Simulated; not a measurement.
Program: an electronic-structure code.

input.yaml

```yaml
crystal:
  periodic: [false, false, false]
  atoms:
    - { symbol: W, position_ang: [-0.236809, -0.407291, -0.404758] }
    - { symbol: O, position_ang: [0.24729, -0.13088, 1.312987] }
    - { symbol: H, position_ang: [0.555284, 0.455991, 1.995509] }
    - { symbol: Cl, position_ang: [1.960351, -0.863157, -0.996676] }
    - { symbol: Cl, position_ang: [0.116401, 1.901124, -0.671549] }
    - { symbol: Cl, position_ang: [-2.470868, -0.048868, 0.10118] }
    - { symbol: Cl, position_ang: [-0.586404, -2.667796, -0.143837] }
    - { symbol: Cl, position_ang: [-0.792989, -0.434267, -2.644612] }
    - { symbol: H, position_ang: [1.251394, 2.380968, 2.815525] }
    - { symbol: H, position_ang: [1.385451, 1.968976, 3.425331] }
basis:
  gaussian: { orbitals: def2-SVP }
hamiltonian:
  xc: hf
neb:
  order_check: false
  images: 6
  f_tol: 0.03
  max_iterations: 8
  climbing: false
  final_atoms:
    - { symbol: W, position: [-0.47267617, -0.66819589, -0.39051867] }
    - { symbol: O, position: [-0.04679325, 0.11020042, 1.64226018] }
    - { symbol: H, position: [0.31849006, 0.96457566, 1.85821865] }
    - { symbol: Cl, position: [1.50599949, 0.41128662, -0.97350759] }
    - { symbol: Cl, position: [1.44208087, 3.11788393, 1.71169779] }
    - { symbol: Cl, position: [-2.56581193, 0.21287993, -0.19009843] }
    - { symbol: Cl, position: [0.06408033, -2.65756917, 0.69033561] }
    - { symbol: Cl, position: [-0.82374929, -1.5430241, -2.52252607] }
    - { symbol: H, position: [1.91972887, 2.70317398, 0.60126699] }
    - { symbol: H, position: [0.08775202, -0.49641138, 2.36197154] }
  initial_path: idpp
```

Run as:

```bash
$ dft run input.yaml --threads 4 --pin off --max-ram 5120MiB --backend cpu --events-out ev --progress --plain --runs-dir out
```

Does this input run?

The program refused the input.

```
Error: 10 input errors — fix all and re-run
  1. invalid value for `neb.final_atoms`: atom 0 takes position alone, and under basis.gaussian position_ang alone
  2. invalid value for `neb.final_atoms`: atom 1 takes position alone, and under basis.gaussian position_ang alone
  3. invalid value for `neb.final_atoms`: atom 2 takes position alone, and under basis.gaussian position_ang alone
  4. invalid value for `neb.final_atoms`: atom 3 takes position alone, and under basis.gaussian position_ang alone
  5. invalid value for `neb.final_atoms`: atom 4 takes position alone, and under basis.gaussian position_ang alone
  6. invalid value for `neb.final_atoms`: atom 5 takes position alone, and under basis.gaussian position_ang alone
  7. invalid value for `neb.final_atoms`: atom 6 takes position alone, and under basis.gaussian position_ang alone
  8. invalid value for `neb.final_atoms`: atom 7 takes position alone, and under basis.gaussian position_ang alone
  9. invalid value for `neb.final_atoms`: atom 8 takes position alone, and under basis.gaussian position_ang alone
 10. invalid value for `neb.final_atoms`: atom 9 takes position alone, and under basis.gaussian position_ang alone
```

The run behind this (10 atoms in its input) lasted 0.03 s of wall time on 4 threads of Intel Xeon Platinum 8259CL (Skylake/Cascade Lake). The host was shared, and the program was a development build.
